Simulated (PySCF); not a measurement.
Ionisation energy of Fm⁹⁸⁺ by level of theory

Fm⁹⁸⁺ 1s2 (1S) → Fm⁹⁹⁺ 1s1 (2S), as a difference of total energies. Computed with PySCF 2.14 in an uncontracted even-tempered set (16 s from 400 bohr⁻², ratio 2.2; 7 p from 600 bohr⁻², ratio 2.4; 4 d from 1800 bohr⁻², ratio 2.4; 3 f from 2700 bohr⁻², ratio 2.4; 3 g from 4000 bohr⁻², ratio 2.4), with scalar relativity by spin-free X2C-1e. Correlated levels: nothing frozen; virtual orbitals above 40 to 60 times the deepest correlated orbital energy dropped. The calculations carry no spin-orbit coupling.

```
                 method  ionisation energy (eV)
                    UHF                158703.0
                    LDA                158571.2
                    PBE                158753.7
                   PBE0                158741.2
                 r2SCAN                158742.2
              BHandHLYP                158736.1
                r2SCAN0                158732.7
    MP2 (all electrons)                158706.1
SCS-MP2 (all electrons)                158706.8
```

How much does correlation contribute at MP2 (all electrons)?

158706.1 − (158703.0) = 3.1 eV, measured against UHF.

For this ion Breit and QED terms and the two-electron picture change, all absent here, outweigh the differences among the correlated methods.

For comparison: 158171 ± 6 eV (theoretical estimate listed by NIST; NIST Atomic Spectra Database, ionization energies).
